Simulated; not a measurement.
Results of a calculation; reference values are marked as such.
Species: neutral darmstadtium. Configuration: [Rn] 5f14 6d9 7s1 (a chosen configuration; the ground configuration is not known). Code: a radial shooting solver on a logarithmic mesh with Libxc functionals. Model: scalar-relativistic Kohn-Sham, PBE, spin-polarised, spherical densities, point nucleus; open shells are filled with parallel spins first (spin-orbit coupling, left out, can overturn this in heavy ions); hard spherical wall at 2 bohr.

Local quantities along the radius. ELF = 1/(1 + alpha^2) is the electron localisation function; alpha = (tau - tau_W)/tau_unif compares the Pauli kinetic energy density with that of the uniform gas (summed over spins); 4 pi r^2 rho is in e/bohr; s = |grad rho|/(2 (3 pi^2)^(1/3) rho^(4/3)) is the reduced gradient; r v_xc is r times the local exchange-correlation potential of spin up (hartree bohr). tau is taken from the large components.

r (bohr),ELF,alpha,4 pi r^2 rho,s,r v_xc
0.0005951,1.000,0.01165,37.68,1.264,-0.1759
0.0007811,1.000,0.01421,49.87,1.099,-0.1941
0.001017,1.000,0.01763,64.63,0.9750,-0.2163
0.001324,0.999,0.02254,82.36,0.8800,-0.2434
0.001724,0.999,0.02991,102.7,0.8109,-0.2755
0.002263,0.998,0.04205,125.2,0.7645,-0.3133
0.002947,0.996,0.06218,146.3,0.7419,-0.3531
0.003838,0.990,0.09886,163.2,0.7405,-0.3938
0.004997,0.972,0.1710,172.1,0.7582,-0.4320
0.006559,0.903,0.3286,169.9,0.7871,-0.4650
0.008541,0.705,0.6470,158.3,0.7934,-0.4887
0.01112,0.430,1.151,146.0,0.7067,-0.5061
0.0146,0.334,1.413,147.5,0.4842,-0.5364
0.01901,0.476,1.048,172.8,0.3073,-0.6326
0.02475,0.693,0.6662,210.9,0.2987,-0.7635
0.03223,0.751,0.5752,229.6,0.3908,-0.8590
0.0423,0.580,0.8504,207.5,0.4789,-0.8881
0.05509,0.354,1.352,181.7,0.3719,-0.8895
0.07173,0.488,1.024,201.6,0.1960,-1.041
0.0934,0.692,0.6665,228.0,0.2762,-1.224
0.1226,0.534,0.9348,188.5,0.4203,-1.224
0.1596,0.342,1.387,153.4,0.2511,-1.198
0.2079,0.631,0.7640,175.5,0.1888,-1.464
0.2707,0.663,0.7136,147.4,0.4118,-1.507
0.3553,0.312,1.485,81.19,0.4627,-1.273
0.4626,0.515,0.9698,72.20,0.2016,-1.420
0.6024,0.626,0.7726,65.58,0.3526,-1.529
0.7907,0.432,1.147,41.79,0.4302,-1.413
1.03,0.507,0.9868,31.30,0.3064,-1.428
1.341,0.722,0.6203,24.66,0.4492,-1.558
1.746,0.528,0.9446,5.962,2.500,-0.8294

On this mesh the ELF has minima near r = 0.015, 0.055, 0.16, 0.36, 0.90 bohr, which separate the shells, and maxima near 0.032 (0.75), 0.093 (0.69), 0.24 (0.70), 0.53 (0.64), 1.5 (0.73).

The run behind this took 0.42 s of wall time on one thread (processor not recorded).
